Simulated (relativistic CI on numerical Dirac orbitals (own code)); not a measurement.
# Ra82+: sensitivity of the levels to the model

Base calculation: Dirac-Coulomb-Breit CI, KLI orbitals optimised for each configuration, QED by a radiative potential, unscaled Slater integrals.

Configurations in the expansion (outside the closed core 1s2): 2s2 2p2, 2s 2p3, 2p4, 2s2 2p 3s, 2p3 3s, 2s2 2p 3p, 2p3 3p, 2s2 2p 3d, 2p3 3d, 2s 2p2 3s, 2s 2p2 3p, 2s 2p2 3d, 2s2 2p 4s, 2s2 2p 4p, 2s2 2p 4d, 2s2 2p 4f. Levels of other configurations are missing.

Variants: (1) one mean potential for all configurations; (2) only the first 3 configurations. Shifts of the energy above 2s2 2p2 3P_0, in eV, for the lowest level and the first level of each name with at least 55 % of one term (blank where a level changes its place among those of its configuration and J or its character, or is not in the variant):

```
       Level     Base  Δ(1)  Δ(2)
2s2 2p2 3P_0      0.0   0.0   0.0
2s2 2p2 3P_1   3209.8  +0.2  -0.6
2s2 2p2 1D_2   3227.2  +0.2  -0.6
2s2 2p2 3P_2   6479.0  +0.3  -0.9
2s2 2p2 1S_0   6560.9  +0.3  -1.2
2s 2p3 3D°_3   6842.8  +0.5  -0.9
2s 2p3 3P°_0   6932.4  +0.5  -1.0
2s 2p3 1D°_2   6967.3  +0.5  -0.4
2s 2p3 3P°_1   6973.6  +0.5  -0.9
    2p4 3P_2   7400.5  +1.1  -0.4
    2p4 1S_0   7484.9  +1.1  -0.3
    2p4 3P_1  10637.5  +0.9  -0.8
    2p4 1D_2  10655.2  +0.9  -0.6
    2p4 3P_0  13948.5  +0.7  -0.7
```

At this charge energies of transitions that change n are usually good to better than 1 %, and those within a shell (Δn = 0) to a few per cent.

Ionisation energy from the two ground configurations alone: base 27825.4 eV. The NIST ASD value (theoretical) is 27830 eV.

LS names give the leading component of a level, which can be under half, so a name can repeat, a term be missing and a line seem to break the LS rules.

Time and hardware: 3 timed runs behind this took 0.08 to 1.1 s of wall time each, on one thread (processor not recorded).
